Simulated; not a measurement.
Po78+, 6 electrons, occupied as [He] 2s2 2p1 6d1 (not the ground configuration).

Calculated with a radial shooting solver on a logarithmic mesh with Libxc functionals: Dirac Kohn-Sham, PBE, spin-unpolarised, spherical densities, finite nucleus; open shells fill j = l - 1/2 first; Fermi nuclear charge, rms radius 5.5628 fm.

Energy parts (hartree):
part                       energy
total                 -10768.6843
kinetic                13720.9138
electron-nucleus      -24732.6547
Hartree                  340.0652
exchange-correlation     -97.0085

Orbitals (lengths in bohr, moments of r in powers of bohr; r(max) is where P^2 peaks):
| orbital | occ. | eigenvalue (hartree) | r(max) | small-component weight |
|---|---|---|---|---|
| 1s1/2 | 2 | -3786.623 | 0.009467 | 1.04e-01 |
| 2s1/2 | 2 | -934.9939 | 0.05428 | 2.56e-02 |
| 2p1/2 | 1 | -923.5264 | 0.03923 | 2.55e-02 |
| 2p3/2 | 0 | -824.4165 | 0.04677 | 2.27e-02 |
| 6d3/2 | 1 | -88.50481 | 0.6862 | 2.39e-03 |
| 6d5/2 | 0 | -87.58926 | 0.6940 | 2.37e-03 |

The highest occupied level is 6d3/2 at -2408.3 eV. The configuration is held as typed, so some empty levels lie below it. The density falls to 0.001 e/bohr^3 at r = 1.20 bohr.

The calculation behind this took 0.03 s on one thread (processor not recorded).
